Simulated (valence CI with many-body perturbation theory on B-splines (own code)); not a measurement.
## Questions on Mc CIII

Computed by valence CI with perturbative core correlation (CI+MBPT): three valence electrons over a frozen Dirac-Fock core [Ne], radial functions for each j: 9 s, 9 p, 8 d, 6 f, 3 g, 1 h, with the one-electron correlation potential Σ1 (screened to all orders), the two-electron term Σ2, the three-electron term Σ3, Breit, model QED; selected single and double excitations, second order for the rest, scaled by the run's own slope (own B-spline code, finite nucleus).

No measured spectrum was set against this ion. As an estimate, large intervals hold to a few tenths of a per cent, small ones and those within an open d or f shell to about a per cent. The start configuration was taken from a lighter ion of the sequence.

Levels are named by their leading jj configuration (3d3/2^4 stands for four electrons in 3d with j = 3/2), which in mixed levels can hold well under half, so a name can repeat and another be missing.

Rates and lifetimes use the calculated energies. Strong lines usually hold to 10 to 20 %, long lifetimes can be off by a factor of two.

Question: What is the ground level?

Answer: (3s^2 3p1/2) J=1/2, composition 100 % 3s2 3p 2P°, g = 0.608.

Question: What is the ionisation energy?

Answer: 21144 eV.

Question: What are the static dipole polarisabilities of the lowest levels?

Answer: (3s^2 3p1/2) J=1/2 0.000231 bohr³, of which the core gives 5.50e-06.

Question: Among levels below 8125.9 eV, which E1 lines absorb most strongly from the ground level?

Answer: to (3s^2 3d3/2) J=3/2 at 0.3134 nm, f = 1.15; to (3s 3p1/2 3p3/2) J=1/2 at 0.3188 nm, f = 0.420; to (3s 3p1/2 3p3/2) J=3/2 at 0.3209 nm, f = 0.144.

Question: Where does the other parity begin?

Answer: At (3s 3p1/2^2) J=1/2, 329.9 eV.

Run time: the run behind this took 18 s on one thread of Arm Neoverse V1. The host was shared with other jobs, which can slow a run.
